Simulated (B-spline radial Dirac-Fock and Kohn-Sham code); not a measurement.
# Po³⁺: M5-N67N67 lines in intermediate coupling

System: polonium as Po³⁺ in the configuration [Xe] 4f14 5d10 6s2 6p1.

The run's input, task.json:

```json
{"items": [{
  "Z": 84,
  "q": 3,
  "cfg": [[1, 0, 2], [2, 0, 2], [2, 1, 6], [3, 0, 2], [3, 1, 6], [3, 2, 10], [4, 0, 2], [4, 1, 6], [4, 2, 10], [4, 3, 14], [5, 0, 2], [5, 1, 6], [5, 2, 10], [6, 0, 2], [6, 1, 1]],
  "A": 209,
  "rrms": 5.5628,
  "do": ["binding", "quiet", "double"]
}]}
```

Launch: `python xray_run.py task.json out`

These are calculated numbers from a radial finite-basis atomic code; the model is relaxed Dirac-Fock hole states (ΔSCF) with Breit and QED corrections and a finite nucleus. The two-hole levels come from diagonalising the Coulomb interaction among the jj configurations; intensities are independent-particle Coulomb rates. Kinetic energies are from the vacuum level. No correlation. Open outer shells are spectators and are not coupled to the holes.

```csv
kinetic energy (eV),J,leading jj holes (weight),leading LS term (weight),intensity (%)
2228.5,0,N6N6 (0.85),¹S0 (0.80),0.3
2238.7,2,N6N6 (0.82),¹D2 (0.49),1.1
2241.4,1,N6N7 (1.00),³P1 (1.00),0.3
2242.5,6,N6N7 (0.95),¹I6 (0.97),44.5
2243.3,4,N6N6 (0.97),³H4 (0.59),0.6
2243.4,0,N7N7 (0.85),³P0 (0.80),0.3
2244.2,2,N6N7 (0.70),³P2 (0.54),1.1
2248.1,3,N6N7 (1.00),³F3 (1.00),2.7
2248.5,4,N6N7 (0.97),³H4 (0.36),6.6
2249.9,5,N6N7 (1.00),³H5 (1.00),9.2
2250.0,2,N7N7 (0.86),¹D2 (0.47),3.7
2253.9,4,N7N7 (1.00),³F4 (0.60),9.3
2255.3,6,N7N7 (0.95),³H6 (0.97),20.2
```

The strongest line, by its leading LS label ¹I6, lies at 2242.5 eV. The mean weight of the leading component is 0.92 in jj and 0.74 in LS coupling, so jj labels describe these levels better.

Run: 95 s of CPU time on 1 thread of Intel(R) Xeon(R) Platinum 8259CL CPU @ 2.50GHz (shared host), peak memory 0.67 GiB.
